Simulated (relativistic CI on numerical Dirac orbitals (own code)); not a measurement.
**Sensitivity of the levels of Lv14+ to α and to the nuclear radius**

Method of calculation: Dirac-Coulomb-Breit CI, orbitals from a KLI potential per configuration, derivatives by finite differences, unscaled Slater integrals, QED left out (own radial code, finite nucleus).

CI space (outside the closed core [Xe] 4f14 5d10 5f14 6s2): 6p6.6d2, 6p6.6d.7s, 6p6.7s2, 6p6.6d.6f, 6p5.6d3, 6p6.6d.7p, 6p6.6f2, 6p6.7s.7p. Levels of other configurations are missing.

With x = (α/α₀)² − 1 an excitation energy changes as ω = ω₀ + qx; K = 2q/ω₀ is the relative enhancement. Terms are leading LS components, so labels can repeat. The field-shift factor is F = δν/δ⟨r²⟩ for the transition from the lowest level.

Lowest level 6p6.6d2 3F_2.

| Level | ω₀ (cm⁻¹) | q (cm⁻¹) | K | F (GHz/fm²) |
| --- | --- | --- | --- | --- |
| 6p6.6d2 3P_0 | 26311 | 2477 | 0.188 | 7.47 |
| 6p6.6d2 3F_3 | 58743 | 53580 | 1.82 | 81.6 |
| 6p6.6d2 3P_2 | 70806 | 51470 | 1.45 | 98.5 |
| 6p6.6d2 3P_1 | 75248 | 53530 | 1.42 | 85.3 |
| 6p6.6d2 1G_4 | 75993 | 55050 | 1.45 | 87.9 |
| 6p6.6d2 3F_4 | 128335 | 105200 | 1.64 | 170 |
| 6p6.6d2 3P_2 | 135655 | 102700 | 1.51 | 209 |
| 6p6.6d2 1S_0 | 164421 | 100600 | 1.22 | 207 |
| 6p6.6d.7s 3D_1 | 272543 | -459300 | -3.37 | 4530 |
| 6p6.6d.7s 3D_2 | 278344 | -450900 | -3.24 | 4460 |
| 6p6.6d.7s 3D_3 | 335662 | -407000 | -2.43 | 4630 |
| 6p6.6d.7s 1D_2 | 348168 | -389100 | -2.23 | 4460 |
| 6p6.6d.7p 3F°_2 | 421838 | -411400 | -1.95 | 1370 |
| 6p6.6d.7p 3D°_1 | 430626 | -393900 | -1.83 | 1330 |
| 6p5.6d3 3D°_2 | 485500 | 22090 | 0.091 | 252 |
| 6p6.6d.7p 3P°_2 | 489942 | -336600 | -1.37 | 1420 |
| 6p5.6d3 5D°_1 | 490786 | 34750 | 0.142 | 249 |
| 6p6.6d.7p 3F°_3 | 492409 | -335400 | -1.36 | 1400 |
| 6p5.6d3 5D°_0 | 496434 | 33430 | 0.135 | 245 |
| 6p5.6d3 3F°_3 | 503280 | 27470 | 0.109 | 258 |
| 6p5.6d3 5F°_3 | 531650 | 80520 | 0.303 | 324 |
| 6p5.6d3 5S°_2 | 538454 | 82700 | 0.307 | 329 |
| 6p5.6d3 5F°_4 | 540375 | 84380 | 0.312 | 332 |

At this charge energies of transitions that change n are usually good to better than 1 %, and those within a shell (Δn = 0) to a few per cent. Terms inside the open d or f shell come out 10 to 20 % too wide with unscaled integrals. Levels and lines within the n = 5 or 6 shells can be off by up to 10 % or somewhat more, and those that change n by about 2 %, since core polarisation is missing.
